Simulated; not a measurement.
Dispersion coefficients C6 (hartree bohr^6) between ground-configuration atoms and ions, from the Casimir-Polder integral (3/pi) of alpha_A(iw) alpha_B(iw). Method: scalar-relativistic Kohn-Sham, exchange-only LDA, spin-polarised, spherical densities, finite nucleus; open shells are filled with parallel spins first (spin-orbit coupling, left out, can overturn this in heavy ions); Fermi nuclear charge, rms radius of each element as measured or else 0.836 A^(1/3) + 0.57 fm; computed with a radial shooting solver on a logarithmic mesh with Libxc functionals. Response by self-consistent Sternheimer equations with the Hartree and adiabatic exchange-only LDA kernel, the relativistic mass of each level held fixed and spin-orbit coupling left out. For heavy and open-shell atoms this level of theory can miss by tens of per cent.

\begin{tabular}{lrrrrr}
C6 & Ra & Hs & N & Ho2+ & Mn+ \\ \hline
Ra & 4805 &  &  &  &  \\
Hs & 1538 & 634.2 &  &  &  \\
N & 310.2 & 138.6 & 31.09 &  &  \\
Ho2+ & 329.0 & 156.7 & 35.84 & 45.30 &  \\
Mn+ & 765.8 & 297.7 & 63.80 & 70.70 & 142.0 \\
\end{tabular}

Static polarisabilities (bohr^3): Ra ([Rn] 7s2) 244.3, Hs ([Rn] 5f14 6d6 7s2) 50.51, N ([He] 2s2 2p3) 8.907, Ho2+ ([Xe] 4f11) 9.455, Mn+ ([Ar] 3d5 4s1) 27.05. The combination rule 2 Ca Cb / ((alpha_b/alpha_a) Ca + (alpha_a/alpha_b) Cb) gives 159.3 for Ho2+-Hs, against 156.7 from the integral.

Time and hardware: 5 timed runs behind this took 0.44 to 8.9 s of wall time each (median 2.9 s), on one thread (processor not recorded).
